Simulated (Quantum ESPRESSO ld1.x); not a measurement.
Input file for ld1.x (Quantum ESPRESSO 7.5):

```
 &input
    zed=87.0,
    iswitch=1,
    rel=2,
    dft='RXC-VWN',
    config='[Rn]',
    rel_dist='energy',
    verbosity='high',
    lsmall=.true.,
    prefix='ld1',
    max_out_wfc=37,
    file_charge='ld1.rho',
 /
```

Command: `OMP_NUM_THREADS=1 ld1.x < ld1.in > ld1.out`

It prints (banner and zero overlaps left out):

```
     Program LD1 v.7.5 starts

     --------------------------- All-electron run ----------------------------

     dirac relativistic calculation

     atomic number is 87.00
     dft =RXC-VWN   lsd =0 sic =0 latt =0  beta=0.20 tr2=1.0E-14
     Exchange-correlation= RXC-VWN
                           (   3   2   0   0   0   0   0)
     mesh =2135 r(mesh) = 100.09221 a.u. xmin = -8.00 dx = 0.00800
     1 Ry =  13.60569312 eV, c = 137.03599908

     n l j   nl                  e(Ry)          e(Ha)          e(eV)
     Spin orbit split results
     1 0 0.5 1S 1( 2.00)   -7382.869619781   -3691.434809891-100449.0584138
     2 0 0.5 2S 1( 2.00)   -1350.972373950    -675.486186975 -18380.9155376
     2 1 0.5 2P 1( 2.00)   -1300.739279154    -650.369639577 -17697.4594652
     2 1 1.5 2P 1( 4.00)   -1090.018969435    -545.009484717 -14830.4635964
     3 0 0.5 3S 1( 2.00)    -333.694064454    -166.847032227  -4540.1390379
     3 1 0.5 3P 1( 2.00)    -310.861725725    -155.430862862  -4229.4892439
     3 1 1.5 3P 1( 4.00)    -262.986289678    -131.493144839  -3578.1107529
     4 0 0.5 4S 1( 2.00)     -80.960694148     -40.480347074  -1101.5263596
     4 1 0.5 4P 1( 2.00)     -70.849104941     -35.424552470   -963.9511799
     4 1 1.5 4P 1( 4.00)     -58.710732973     -29.355366487   -798.8002159
     3 2 1.5 3D 1( 4.00)    -226.082985279    -113.041492640  -3076.0157180
     3 2 2.5 3D 1( 6.00)    -216.047168639    -108.023584320  -2939.4714766
     5 0 0.5 5S 1( 2.00)     -16.555772783      -8.277886391   -225.2527639
     5 1 0.5 5P 1( 2.00)     -12.829201281      -6.414600641   -174.5501756
     5 1 1.5 5P 1( 4.00)     -10.206685560      -5.103342780   -138.8690315
     4 2 1.5 4D 1( 4.00)     -42.369838846     -21.184919423   -576.4710250
     4 2 2.5 4D 1( 6.00)     -40.099277650     -20.049638825   -545.5784662
     6 0 0.5 6S 1( 2.00)      -2.477513812      -1.238756906    -33.7082926
     5 2 1.5 5D 1( 4.00)      -4.832454203      -2.416227101    -65.7488889
     5 2 2.5 5D 1( 6.00)      -4.467112344      -2.233556172    -60.7781597
     4 3 2.5 4F 1( 6.00)     -18.631957186      -9.315978593   -253.5006917
     4 3 3.5 4F 1( 8.00)     -18.072567054      -9.036283527   -245.8898013
     6 1 0.5 6P 1( 2.00)      -1.543205041      -0.771602521    -20.9963742
     6 1 1.5 6P 1( 4.00)      -1.201855910      -0.600927955    -16.3520827
     Averaged results
     1 0     1S 1( 2.00)   -7382.869619781   -3691.434809891-100449.0584138
     2 0     2S 1( 2.00)   -1350.972373950    -675.486186975 -18380.9155376
     2 1     2P 1( 6.00)   -1160.259072675    -580.129536337 -15786.1288860
     3 0     3S 1( 2.00)    -333.694064454    -166.847032227  -4540.1390379
     3 1     3P 1( 6.00)    -278.944768361    -139.472384180  -3795.2369166
     4 0     4S 1( 2.00)     -80.960694148     -40.480347074  -1101.5263596
     4 1     4P 1( 6.00)     -62.756856962     -31.378428481   -853.8505372
     3 2     3D 1(10.00)    -220.061495295    -110.030747648  -2994.0891732
     5 0     5S 1( 2.00)     -16.555772783      -8.277886391   -225.2527639
     5 1     5P 1( 6.00)     -11.080857467      -5.540428733   -150.7627462
     4 2     4D 1(10.00)     -41.007502128     -20.503751064   -557.9354897
     6 0     6S 1( 2.00)      -2.477513812      -1.238756906    -33.7082926
     5 2     5D 1(10.00)      -4.613249087      -2.306624544    -62.7664514
     4 3     4F 1(14.00)     -18.312305682      -9.156152841   -249.1516115
     6 1     6P 1( 6.00)      -1.315638954      -0.657819477    -17.9001799

     final scf error:  3.6E-15 reached in  31 iterations

     Etot =  -48522.054790 Ry,  -24261.027395 Ha, -660176.187168 eV

     Ekin =   57637.818118 Ry,   28818.909059 Ha,  784202.465590 eV
     Encl = -123809.547716 Ry,  -61904.773858 Ha,-1684514.711915 eV
     Eh   =   18378.708173 Ry,    9189.354087 Ha,  250055.063406 eV
     Exc  =    -729.033366 Ry,    -364.516683 Ha,   -9919.004249 eV

     normalization and overlap integrals

     s(1S/1S) =  1.000000  <r> =   0.0149  <r2> =    0.0003  r(max) =   0.0090
     LC norm =  0.88877933 + SC norm =  0.11122067 =  1.00000000
     s(2S/2S) =  1.000000  <r> =   0.0617  <r2> =    0.0046  r(max) =   0.0530
     LC norm =  0.97405501 + SC norm =  0.02594499 =  1.00000000
     s(2P/2P) =  1.000000  <r> =   0.0503  <r2> =    0.0032  r(max) =   0.0388
     LC norm =  0.97396867 + SC norm =  0.02603133 =  1.00000000
     s(2P/2P) =  1.000000  <r> =   0.0598  <r2> =    0.0044  r(max) =   0.0466
     LC norm =  0.97749632 + SC norm =  0.02250368 =  1.00000000
     s(3S/3S) =  1.000000  <r> =   0.1604  <r2> =    0.0296  r(max) =   0.1487
     LC norm =  0.99117134 + SC norm =  0.00882866 =  1.00000000
     s(3P/3P) =  1.000000  <r> =   0.1511  <r2> =    0.0267  r(max) =   0.1384
     LC norm =  0.99122142 + SC norm =  0.00877858 =  1.00000000
     s(3P/3P) =  1.000000  <r> =   0.1683  <r2> =    0.0329  r(max) =   0.1548
     LC norm =  0.99225944 + SC norm =  0.00774056 =  1.00000000
     s(4S/4S) =  1.000000  <r> =   0.3511  <r2> =    0.1393  r(max) =   0.3336
     LC norm =  0.99687045 + SC norm =  0.00312955 =  1.00000000
     s(4P/4P) =  1.000000  <r> =   0.3505  <r2> =    0.1400  r(max) =   0.3309
     LC norm =  0.99696835 + SC norm =  0.00303165 =  1.00000000
     s(4P/4P) =  1.000000  <r> =   0.3860  <r2> =    0.1693  r(max) =   0.3614
     LC norm =  0.99737411 + SC norm =  0.00262589 =  1.00000000
     s(3D/3D) =  1.000000  <r> =   0.1455  <r2> =    0.0249  r(max) =   0.1198
     LC norm =  0.99235643 + SC norm =  0.00764357 =  1.00000000
     s(3D/3D) =  1.000000  <r> =   0.1507  <r2> =    0.0265  r(max) =   0.1237
     LC norm =  0.99262562 + SC norm =  0.00737438 =  1.00000000
     s(5S/5S) =  1.000000  <r> =   0.7518  <r2> =    0.6326  r(max) =   0.7076
     LC norm =  0.99906497 + SC norm =  0.00093503 =  1.00000000
     s(5P/5P) =  1.000000  <r> =   0.7903  <r2> =    0.7024  r(max) =   0.7306
     LC norm =  0.99915517 + SC norm =  0.00084483 =  1.00000000
     s(5P/5P) =  1.000000  <r> =   0.8733  <r2> =    0.8575  r(max) =   0.8042
     LC norm =  0.99928834 + SC norm =  0.00071166 =  1.00000000
     s(4D/4D) =  1.000000  <r> =   0.3856  <r2> =    0.1716  r(max) =   0.3528
     LC norm =  0.99757334 + SC norm =  0.00242666 =  1.00000000
     s(4D/4D) =  1.000000  <r> =   0.3966  <r2> =    0.1813  r(max) =   0.3614
     LC norm =  0.99767463 + SC norm =  0.00232537 =  1.00000000
     s(6S/6S) =  1.000000  <r> =   1.7642  <r2> =    3.4905  r(max) =   1.5874
     LC norm =  0.99980660 + SC norm =  0.00019340 =  1.00000000
     s(5D/5D) =  1.000000  <r> =   1.0173  <r2> =    1.1822  r(max) =   0.8923
     LC norm =  0.99947510 + SC norm =  0.00052490 =  1.00000000
     s(5D/5D) =  1.000000  <r> =   1.0504  <r2> =    1.2607  r(max) =   0.9214
     LC norm =  0.99950461 + SC norm =  0.00049539 =  1.00000000
     s(4F/4F) =  1.000000  <r> =   0.3945  <r2> =    0.1840  r(max) =   0.3129
     LC norm =  0.99801834 + SC norm =  0.00198166 =  1.00000000
     s(4F/4F) =  1.000000  <r> =   0.4002  <r2> =    0.1892  r(max) =   0.3154
     LC norm =  0.99805952 + SC norm =  0.00194048 =  1.00000000
     s(6P/6P) =  1.000000  <r> =   2.0436  <r2> =    4.7237  r(max) =   1.7755
     LC norm =  0.99985773 + SC norm =  0.00014227 =  1.00000000
     s(6P/6P) =  1.000000  <r> =   2.3242  <r2> =    6.1149  r(max) =   2.0019
     LC norm =  0.99989080 + SC norm =  0.00010920 =  1.00000000

     LC charge = 85.35610891 + SC charge =  0.64389109 = 86.00000000

     ------------------------ End of All-electron run ------------------------
```

Run on one thread of a shared host, so times are rough (Intel(R) Xeon(R) Processor @ 2.60GHz): 0.57 s of CPU time, 2 s wall, 31 iterations on 2135 mesh points.
